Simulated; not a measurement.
Results of a calculation; reference values are marked as such.
Sc V, 17 electrons, occupied as [Ne] 3s2 3p5.

Code: a radial shooting solver on a logarithmic mesh with Libxc functionals. Model: non-relativistic Kohn-Sham, Wu-Cohen GGA, spin-polarised, spherical densities, point nucleus; open shells are filled with parallel spins first.

Energy parts (eV):
| part | energy |
|---|---|
| total | -20563.967 |
| kinetic | 20546.837 |
| electron-nucleus | -47781.943 |
| Hartree | 7672.599 |
| exchange-correlation | -1001.460 |

Orbitals (lengths in bohr, moments of r in powers of bohr; <r^-3> diverges for s and p1/2; r(90%) holds 90 % of the orbital's charge):
orbital  occ.  eigenvalue (eV)  <r^-3>  r(90%)      <r^4>  <1/r>
1s up       1        -4426.124       -   0.131  0.0001357  20.52
1s down     1        -4425.747       -   0.131  0.0001357  20.52
2s up       1        -525.6308       -   0.538    0.03537  4.250
2s down     1        -525.2945       -   0.538    0.03529  4.250
2p up       3        -444.3476   218.9   0.507    0.02844  4.186
2p down     3        -443.8942   218.8   0.507    0.02837  4.185
3s up       1        -105.5938       -    1.54      2.359  1.352
3s down     1        -104.0328       -    1.54      2.391  1.350
3p up       3         -84.0222   28.00    1.65      3.100  1.253
3p down     2         -82.5179   27.86    1.66      3.166  1.250

The highest occupied level is 3p down at -82.518 eV. The electron density at the nucleus is 6185 e/bohr^3. For comparison, the ionisation energy in NIST's Atomic Spectra Database is 91.95 eV (semi-empirical). In exact Kohn-Sham theory the highest level is minus the ionisation energy, but local and semilocal functionals leave it too shallow, through self-interaction and a potential that decays too fast; potentials with the right tail come closer. Virial ratio -V/T = 2.00083. Summed over all electrons, <r^2> = 10.37 bohr^2, which gives a Langevin (diamagnetic) susceptibility term of -8.21 x 10^-6 cm^3/mol. The density falls to 0.001 e/bohr^3 at r = 2.59 bohr. Spin moment in Bohr magnetons: 1.

Time and hardware: the run behind this took 0.09 s of wall time on one thread (processor not recorded).
